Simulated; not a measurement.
Question: Species: Ra II. Configuration: [Rn] 7p1 (not the ground configuration). Method: non-relativistic Kohn-Sham, PBEsol, spin-polarised, spherical densities, point nucleus; open shells are filled with parallel spins first (spin-orbit coupling, left out, can overturn this in heavy ions); relativity is left out, which matters for an element this heavy; computed with a radial shooting solver on a logarithmic mesh with Libxc functionals. Some entries of the table are withheld. Estimate them.

orbital  occ.  eigenvalue (hartree)  r(max) (bohr)
1s up       1             -3364.143        0.01141
1s down     1             -3364.143        0.01141
2s up       1             -577.4741        0.06184
2s down     1             -577.4740        0.06184
2p up       3             -557.7812        0.04788
2p down     3             -557.7811        0.04788
3s up       1             -142.8891         0.1677
3s down     1             -142.8890         0.1677
3p up       3             -133.3517         0.1573
3p down     3             -133.3516         0.1573
3d up       5             -115.5239         0.1228
3d down     5             -115.5238         0.1228
4s up       1             -34.77737         0.3682
4s down     1             -34.77724         0.3682
4p up       3             -30.46005         0.3654
4p down     3             -30.45992         0.3654
4d up       5             -22.43475         0.3539
4d down     5             -22.43461         0.3539
4f up       7             -11.39746         0.3042
4f down     7             -11.39732         0.3042
5s up       1              -7.36703         0.7723
5s down     1              -7.36671         0.7723
5p up       3                   (1)         0.8011
5p down     3                   (2)         0.8012
5d up       5              -3.04232         0.8783
5d down     5              -3.04184         0.8783
6s up       1                   (3)          1.705
6s down     1                   (4)          1.705
6p up       3              -0.85238          1.891
6p down     3              -0.85015          1.891
7p up       1              -0.20332          5.217

Answer: 
(1) 5p up eigenvalue (hartree): -5.77255
(2) 5p down eigenvalue (hartree): -5.77220
(3) 6s up eigenvalue (hartree): -1.27032
(4) 6s down eigenvalue (hartree): -1.26851

Run time: the calculation behind this took 0.34 s on one thread (processor not recorded).
